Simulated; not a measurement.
Reaction (substitution at a C–C bond): `CCCS` + `[OH][AlH][I]` → `CC[O][AlH][I]` + CH₃SH

Isolated molecules relaxed with PBE0-D4/def2-TZVP; ΔE leaves out vibrations. CBS: MP2 limit from def2 TZ/QZ plus the TZ coupled-cluster correction, frozen cores. This one scheme is used for every species. Functionals use def2-TZVPP. def2 core potentials past Kr. For I outer-core shells are correlated without core-valence functions, which leaves a few kJ/mol of doubt a bond. One conformer a species, not always the lowest.

| level | ΔE (kJ/mol) |
| --- | --- |
| PBE-D4 | 44.7 |
| HF/def2-QZVPP | 32.5 |

What does CCSD(T)/CBS give? (Best estimate.)

The program gave: +49.7 kJ/mol. The listed levels differ from it by -5.0, -17.2 kJ/mol.

Largest T1 diagnostic among the species: 0.010.

In def2-TZVPP, CCSD(T) changes the Hartree–Fock value by +14.4 kJ/mol (the triples alone add +1.4 kJ/mol) and MP2 changes it by +21.1 kJ/mol.

CCSD(T)/CBS has its own doubt, a few kJ/mol and more with outer-core shells, so smaller differences from it don't rank the levels.

Wall-clock times of runs on species here (5 to 12 atoms): PBE-D4/def2-TZVPP single point (4 runs), 0.4 to 3.5 s each; CCSD(T)/def2-TZVPP single point (4 runs), 1.4 s to 7.2 min each. They ran on 2 to 4 threads of various Arm Neoverse and Intel Xeon processors. The hosts were shared, so the times are rough. The program was a development build.
